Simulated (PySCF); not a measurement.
# Solvent effects on NMR parameters

Molfile (atoms numbered from 1):
```
C3HF2N2
     RDKit          3D

  8  8  0  0  0  0  0  0  0  0999 V2000
   -0.8390   -0.9096    2.3509 F   0  0  0  0  0  0  0  0  0  0  0  0
   -0.3420   -0.4125    1.1973 C   0  0  0  0  0  0  0  0  0  0  0  0
   -0.3504    0.9029    0.7730 C   0  0  0  0  0  0  0  0  0  0  0  0
    0.2672    0.9335   -0.4614 N   0  0  0  0  0  0  0  0  0  0  0  0
    0.5713   -0.3335   -0.6384 C   0  0  0  0  0  0  0  0  0  0  0  0
    1.2061   -0.7420   -1.7572 F   0  0  0  0  0  0  0  0  0  0  0  0
    0.2465   -1.2218    0.3003 N   0  0  0  0  0  0  0  0  0  0  0  0
   -0.7487    1.7932    1.2632 H   0  0  0  0  0  0  0  0  0  0  0  0
  1  2  1  0
  2  3  2  0
  3  4  1  0
  4  5  2  0
  5  6  1  0
  5  7  1  0
  7  2  1  0
  3  8  1  0
M  CHG  1   7  -1
M  END
```

GIAO PBE0/pcSseg-1 in PySCF 2.14 on one PBE0-D3(BJ)/def2-SVP conformer, non-relativistic, equivalent nuclei averaged. Solvents enter as an IEF-PCM continuum (benzene with ε = 2.3, dimethylsulfoxide with ε = 46.8) around the gas-phase geometry. Shifts are referred to CFCl3, TMS computed in the same medium.

Gas phase, δ in ppm: F6 -129.0, F1 -158.4, C2 159.4, C5 156.8, C3 94.0, H8 5.39. Dipole moment 1.22 D.

Problem. How does each δ change in the continuum?

Solution. 
| atoms | environment | Δδ, benzene | Δδ, dimethylsulfoxide |
| --- | --- | --- | --- |
| F6 | aryl fluorine | +3.4 | +7.3 |
| F1 | aryl fluorine | +3.3 | +7.1 |
| C2 | aromatic carbon bearing fluorine | +0.7 | +1.5 |
| C5 | aromatic carbon bearing fluorine | +0.4 | +1.0 |
| C3 | aromatic CH next to a ring nitrogen | +2.1 | +4.8 |
| H8 | hydrogen on an aromatic CH next to a ring nitrogen | +0.25 | +0.57 |

Changes are relative to the gas phase. The dipole moment becomes 1.45 D in benzene, 1.76 D in dimethylsulfoxide.

Problem. Which nuclei move most (in ppm), and what does the model miss?

Solution. F6 (aryl fluorine, +7.3 ppm) in dimethylsulfoxide. A continuum only polarises the solute; specific hydrogen bonds, the anisotropy of aromatic solvents and changes of geometry or conformer are outside it, as are counter-ions.

Cost: 3 timed runs behind this (PBE0/pcSseg-1 NMR shielding; inputs of 8 atoms) took 7.8 to 24 s of wall time each, on one thread (processor not recorded).
